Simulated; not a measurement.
Reactions of `[SiH3][O][In]([Cl])[Cl]`.

Calculated with an electronic-structure code (gas phase, PBE0-D4/def2-TZVP geometries, no zero-point term in ΔE). CCSD(T)/CBS is the MP2 limit (def2-TZVPP, def2-QZVPP) plus CCSD(T) − MP2 in def2-TZVPP, frozen cores. This one scheme is used for every species. Functionals use def2-TZVPP. def2 core potentials past Kr. For Br, In, Se, Ti outer-core shells are correlated without core-valence functions, which leaves a few kJ/mol of doubt a bond. Scalar relativity is left out up to krypton. One conformer a species, not always the lowest.

```tsv
reaction	r2SCAN-D4 (kJ/mol)	CCSD/CBS(def2) (kJ/mol)	HF/CBS(def2) (kJ/mol)	ωB97M-V (kJ/mol)
`[SiH3][O][In]([Cl])[Cl]` + H₂ → `[Cl][InH][Cl]` + silanol	7	10	-4	2
`[SiH3][O][In]([Cl])[Cl]` + `[OH][In]([F])[SH]` → `[F][In]([SH])[O][SiH3]` + `[OH][In]([Cl])[Cl]`	-1	0	-2	-1
`[SiH3][O][In]([Cl])[Cl]` + `C[SiH](F)CCl` → `[F][In]([Cl])[O][SiH3]` + `C[SiH](Cl)CCl`	95	101	114	97
`[SiH3][O][In]([Cl])[Cl]` + `CSS` → `CSS[SiH3]` + `[OH][In]([Cl])[Cl]`	35	46	70	40
`[SiH3][O][In]([Cl])[Cl]` + HBr → `[Cl][In]([Cl])[Br]` + silanol	-93	-89	-100	-92
`[SiH3][O][In]([Cl])[Cl]` + `CN[SiH2]F` → `CN([SiH3])[SiH2]F` + `[OH][In]([Cl])[Cl]`	46	53	72	47
`[SiH3][O][In]([Cl])[Cl]` + `C[SiH2]CC=S` → `[SiH3][SiH2]CC=S` + `C[O][In]([Cl])[Cl]`	191	206	225	202
`[SiH3][O][In]([Cl])[Cl]` + `[NH2][Ti]([Cl])([Cl])[Cl]` → `[NH2][In]([Cl])[O][SiH3]` + titanium tetrachloride	22	33	51	31
`[SiH3][O][In]([Cl])[Cl]` + `B[Se][SiH2]C` → `B[Se][SiH2][SiH3]` + `C[O][In]([Cl])[Cl]`	193	207	222	205
`[SiH3][O][In]([Cl])[Cl]` + `CC[SiH](Cl)Cl` → `[Cl][In]([Cl])[Cl]` + `CC[SiH](Cl)O[SiH3]`	-93	-92	-113	-95
```

(1) Give the CCSD(T)/CBS values in the same order. (Estimate.)

Largest T1 diagnostic: 0.025, for `[Cl][Ti]([Cl])([Cl])[Cl]`.

## Answers

(1) Computed: 16, 0, 98, 41, -87, 49, 202, 25, 204, -89 kJ/mol.

Wall times of runs on species here (2 to 15 atoms): PBE0-D4/def2-TZVPP single point (27 runs), 0.05 to 13 s each on 2 to 4 threads, plus one NVIDIA H100 GPU for one of the runs; PBE0-D4/def2-TZVP vibrational analysis (20 runs), 0.15 s to 5.3 min each on 2 to 4 threads, plus one NVIDIA H100 GPU for one of the runs. They ran on various AMD EPYC, Arm Neoverse and Intel Xeon processors (where recorded). Some hosts and some GPUs were shared, so the times are rough. The program was a development build.
